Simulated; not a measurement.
`B[SiH](Cl)O[SiH3]` + H–F → `F[SiH](Cl)O[SiH3]` + BH₃ at 700 K and 1 bar (cleavage of the Si–B bond).

Gas-phase electronic energies from the program, PBE0-D4/def2-TZVP geometries. CCSD(T)/CBS is the MP2 limit (def2-TZVPP, def2-QZVPP) plus CCSD(T) − MP2 in def2-TZVPP, frozen cores. This one scheme is used for every species. Each species was taken in one conformer, which may not be the lowest.

```
            species  CCSD(T)/CBS energy (Eh)  H − E (kJ/mol)  S (J/(mol·K))
`B[SiH](Cl)O[SiH3]`              -1141.61292           251.8          542.1
                H–F               -100.39570            45.2          198.5
`F[SiH](Cl)O[SiH3]`              -1215.52253           193.8          499.2
                BH₃                -26.55200            96.5          225.0
```

H − E and S are ideal-gas, rigid-rotor, harmonic terms from PBE0-D4/def2-TZVP, for one conformer and one mirror image of each species. 1 Eh = 2625.50 kJ/mol, R = 8.31446 J/(mol·K).

Task: By hand: ΔE, ΔH, ΔS and ΔG.

Result: ΔE = (-1215.52253) + (-26.55200) − (-1141.61292) − (-100.39570) = -0.06591 Eh = -173.0 kJ/mol. Δ(H − E) = 193.8 + 96.5 − 251.8 − 45.2 = -6.7, so ΔH = -179.7 kJ/mol. ΔS = 499.2 + 225.0 − 542.1 − 198.5 = -16.4 J/(mol·K). ΔG = -179.7 − 700 × (-16.4)/1000 = -168.2 kJ/mol.

Task: By hand: the equilibrium constant, and the temperature at which ΔG would vanish if ΔH and ΔS stayed fixed.

Result: log₁₀ K = −ΔG/(RT ln 10) = 12.6. ΔG = 0 at ΔH/ΔS = 10957 K, far beyond where these terms or the molecules hold.

ΔH outweighs TΔS. A doubt of 5 kJ/mol in ΔE shifts log₁₀ K by 0.4 here. Other conformers and mirror images would add mixing entropy, several J/(mol·K) or more a flexible species. Modes under 60 cm⁻¹, often nearly free rotors, make the harmonic entropy too high. These are equilibria of isolated gas molecules and say nothing of rates. Largest T1 diagnostic: 0.011 (customary marks: 0.02 for closed shells, 0.045 for open ones).

Wall-clock times of runs on species here (2 to 11 atoms): PBE0-D4/def2-TZVPP single point (4 runs), 0.15 to 3.7 s each on 2 to 4 threads; MP2/def2-QZVPP single point (2 runs), 15 to 23 s each on 4 threads; PBE0-D4/def2-TZVP relaxation (4 runs), 0.76 s to 2.1 min each on 2 to 4 threads; CCSD(T)/def2-TZVPP single point (4 runs), 0.25 s to 2.8 min each on 2 to 4 threads. The processor was Arm Neoverse V2 (where recorded). Some hosts were shared, so the times are rough. The program was a development build.
